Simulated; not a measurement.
A geometry optimisation of C4H8Be with B3LYP/6-31G*

The starting geometry of this gas-phase singlet was optimised with GFN2-xTB.

```xyz
13

C    -1.5155    0.6828   -0.0522
C    -0.2583    0.9449    0.5906
C     0.8711    0.2746    0.2278
C     2.1993    0.4804    0.8911
Be   -0.7879   -0.8447    0.4882
H    -0.7807   -2.0929    0.7320
H    -1.4629    0.6825   -1.1371
H    -2.3343    1.3063    0.2782
H    -0.2525    1.5048    1.5177
H     0.9205   -0.1226   -0.7814
H     2.7949    1.2173    0.3455
H     2.0700    0.8375    1.9117
H     2.7683   -0.4474    0.9187
```

**Question.** Where would you expect an optimisation with B3LYP/6-31G* to take it?

**Answer.** A bond breaks, leaving `[BeH][CH2]/C=C/C`. Distances that change by over a tenth: C3–Be5 (2.02 → 3.29 Å). Contacts that open: C2–Be5 (1.87 → 2.47 Å).

The energy falls by 0.19 eV over 30 steps:

```tsv
step	E − E(last) (eV)
1	0.191
4	0.039
7	0.036
11	0.033
14	0.031
17	0.019
20	0.004
24	0.001
27	0.000
30	0.000
```

Final geometry (Å):

```xyz
13

C    -1.4203    0.4839   -0.0382
C    -0.1029    0.7495    0.6424
C     1.1189    0.5196    0.1348
C     2.4131    0.7389    0.8661
Be   -1.7232   -1.1088    0.4348
H    -1.8810   -2.3742    0.8179
H    -1.3174    0.5396   -1.1316
H    -2.1818    1.2153    0.2573
H    -0.1636    1.1102    1.6725
H     1.2019    0.1616   -0.8940
H     3.0470    1.4731    0.3496
H     2.2407    1.1019    1.8855
H     3.0007   -0.1874    0.9335
```

The end wasn't checked by frequencies. Run with an electronic-structure code, 52 s on 2 threads of Arm Neoverse V2, on a shared host.
